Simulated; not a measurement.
`OC([SiH3])BF` + NH₃ → `NC(O)BF` + SiH₄  (substitution at a C–Si bond)

Program: an electronic-structure code. Geometries: PBE0-D4/def2-TZVP. ΔE: electronic, gas phase. CCSD(T)/CBS is the MP2 limit (def2-TZVPP, def2-QZVPP) plus CCSD(T) − MP2 in def2-TZVPP, frozen cores. This one scheme is used for every species. DFT in def2-TZVPP. B3LYP here is the variant with VWN-RPA as its local correlation; programs differ in this. Each species was taken in one conformer, which may not be the lowest.

Problem. Is it downhill or uphill in electronic energy at CCSD(T)/CBS, and by how much? (Best estimate.)

Solution. The calculation gave: Uphill: ΔE = +46.4 kJ/mol.

Problem. What do these levels give: PBE-D4, PBE0-D4, B3LYP-D4, ωB97X-V, ωB97M-V, PBE, B3LYP, MP2/def2-TZVPP, SCS-MP2/def2-QZVPP, HF/CBS(def2), MP2/CBS(def2), CCSD/CBS(def2)? (An estimate is asked.)

Solution. The calculation gave: PBE-D4 43.3, PBE0-D4 44.4, B3LYP-D4 41.6, ωB97X-V 40.2, ωB97M-V 44.5, PBE 40.8, B3LYP 37.5, MP2/def2-TZVPP 45.4, SCS-MP2/def2-QZVPP 44.0, HF/CBS(def2) 31.6, MP2/CBS(def2) 50.7, CCSD/CBS(def2) 45.6 kJ/mol.

Largest T1 diagnostic among the species: 0.013.

In def2-TZVPP, CCSD(T) changes the Hartree–Fock value by +10.9 kJ/mol (the triples alone add +0.8 kJ/mol) and MP2 changes it by +15.2 kJ/mol. The D4 term adds +4.1 kJ/mol with B3LYP and +2.3 kJ/mol with PBE0; it sums over pairs of atoms, weighted by their polarisabilities, and B3LYP, whose exchange is more repulsive, gets the larger term.

Wall-clock times of runs on species here (4 to 11 atoms): PBE0-D4/def2-TZVPP single point (4 runs), 0.45 to 2.6 s each; CCSD(T)/def2-TZVPP single point (4 runs), 1 s to 2.2 min each. They ran on 2 to 4 threads of various AMD EPYC and Arm Neoverse processors (where recorded). Some hosts were shared, and the program was a development build.
